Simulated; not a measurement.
Cf41+, 57 electrons, occupied as [Kr] 4d10 4f11.

All-electron calculation, Dirac Kohn-Sham, BLYP, spin-unpolarised, spherical densities, finite nucleus; open shells fill j = l - 1/2 first; Fermi nuclear charge, rms radius 5.84 fm (estimated from 0.836 A^(1/3) + 0.57 fm). Program: a radial shooting solver on a logarithmic mesh with Libxc functionals.

Energy parts (eV):
| part | energy |
|---|---|
| total | -874611.69 |
| kinetic | 1115496.42 |
| electron-nucleus | -2205386.54 |
| Hartree | 228288.95 |
| exchange-correlation | -13010.52 |

Orbitals (lengths in bohr, moments of r in powers of bohr; r(max) is where P^2 peaks):
orbital,occ.,eigenvalue (eV),r(max),<r^2>,<1/r>
1s1/2,2,-136688.6,0.007213,0.0002181,137.8
2s1/2,2,-27411.13,0.04397,0.003174,35.38
2p1/2,2,-26583.74,0.03074,0.002149,35.43
2p3/2,4,-21311.42,0.04048,0.003305,24.54
3s1/2,2,-8172.246,0.1244,0.02049,12.81
3p1/2,2,-7787.729,0.1146,0.01824,12.74
3p3/2,4,-6545.141,0.1337,0.02419,9.850
3d3/2,4,-5938.803,0.1022,0.01797,9.750
3d5/2,6,-5695.588,0.1072,0.01953,9.209
4s1/2,2,-3188.014,0.2732,0.09035,5.629
4p1/2,2,-3009.699,0.2680,0.08870,5.534
4p3/2,4,-2655.462,0.3025,0.1114,4.553
4d3/2,4,-2373.691,0.2879,0.1065,4.402
4d5/2,6,-2307.711,0.2972,0.1130,4.215
4f5/2,6,-1944.167,0.2449,0.09695,4.009
4f7/2,5,-1924.953,0.2487,0.09964,3.940

The highest occupied level is 4f7/2 at -1925.0 eV. The electron density at the nucleus is 1.025e+07 e/bohr^3. For comparison, the ionisation energy in NIST's Atomic Spectra Database is 1880 eV (theoretical). In exact Kohn-Sham theory the highest level is minus the ionisation energy, but local and semilocal functionals leave it too shallow, through self-interaction and a potential that decays too fast; potentials with the right tail come closer. Summed over all electrons, <r^2> = 3.375 bohr^2, which gives a Langevin (diamagnetic) susceptibility term of -2.67 x 10^-6 cm^3/mol. The density falls to 0.001 e/bohr^3 at r = 0.96 bohr.

Beside tabulated values, note that spin-unpolarised runs miss the spin-polarisation part of the exchange energy of open shells.

Run time: the calculation behind this took 0.1 s of wall time on one thread (processor not recorded).
